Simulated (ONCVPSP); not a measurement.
caesium (Cs): ONCV pseudisation with PBE, scalar-relativistic reference atom.

ONCVPSP 4.0.1 was run on this input:

```
# ATOM AND REFERENCE CONFIGURATION
# atsym  z   nc   nv     iexc    psfile
  Cs 55.00   10    2        4      upf
#
#   n    l    f
    1    0    2.00
    2    0    2.00
    2    1    6.00
    3    0    2.00
    3    1    6.00
    3    2   10.00
    4    0    2.00
    4    1    6.00
    4    2   10.00
    5    0    2.00
    5    1    6.00
    6    0    1.00
#
# PSEUDOPOTENTIAL AND OPTIMIZATION
# lmax
    2
#
#   l,   rc,      ep,       ncon, nbas, qcut
    0    3.30    0.00    3    7    2.50
    1    3.00    0.00    5    8    4.00
    2    2.95    0.36    4    8    3.60
#
# LOCAL POTENTIAL
# lloc, lpopt,  rc(5),   dvloc0
    2    5    2.95    0.00
#
# VANDERBILT-KLEINMAN-BYLANDER PROJECTORs
# l, nproj, debl
    0    2    2.30
    1    1    2.60
    2    0    1.30
#
# MODEL CORE CHARGE
# icmod, fcfact, rcfact
    3    5.25    1.20
#
# LOG DERIVATIVE ANALYSIS
# epsh1, epsh2, depsh
   -2.00    5.00    0.02
#
# OUTPUT GRID
# rlmax, drl
    6.00    0.01
#
# TEST CONFIGURATIONS
# ncnf
    4
# nvcnf
#   n    l    f
    2
    5    1    6.00
    6    0    0.00
#
    2
    5    1    6.00
    6    0    0.50
#
    3
    5    1    6.00
    6    0    0.00
    6    1    1.00
#
    2
    5    1    5.00
    6    0    1.00
#
```

Command:

```bash
oncvpsp.x < Cs.dat > Cs.out
```

Resulting log (shortened: citation, most of the input echo, consistency checks and plot data are left out):

```
ONCVPSP  (Optimized Norm-Conservinng Vanderbilt PSeudopotential)
scalar-relativistic version 4.0.1

#   n    l    f        energy (Ha)
    1    0    2.00    -1.3156316E+03
    2    0    2.00    -2.0636953E+02
    2    1    6.00    -1.8511681E+02
    3    0    2.00    -4.2903086E+01
    3    1    6.00    -3.6064756E+01
    3    2   10.00    -2.6030661E+01
    4    0    2.00    -8.0956195E+00
    4    1    6.00    -5.9097140E+00
    4    2   10.00    -2.7285956E+00
    5    0    2.00    -9.8238832E-01
    5    1    6.00    -4.9678609E-01
    6    0    1.00    -7.6670109E-02

Reference configufation results
  iterations    27
  all-electron total energy (Ha)   -7.78693031D+03

Begin loop to  construct optimized pseudo wave functions
and semi-local pseudopoentials for all angular momenta

   Wellstate for l =  0  n =  9
     eigenvalue =   2.2233
     asymptotic potential =   2.7233
     half-point radius =  6.2285

Calculating optimized projector #   1

 for l=   0

    Fraction of norm inside rc  0.092657
    Optimizing pswf for qcut=   2.50 a_B^-1,  ecut=   3.12 Ha
    Residual kinetic energy error=  2.56D-05 Ha
 ERROR pspot:  first pseudo wave function has node,          program will stop
 ERROR pspot: try changing psp parameters for this l
```

The run stopped because the optimised pseudo-wave of the first projector has a node, so the radial equation cannot be inverted for a potential.

The run took about 0.64 s on one core of a shared server CPU.
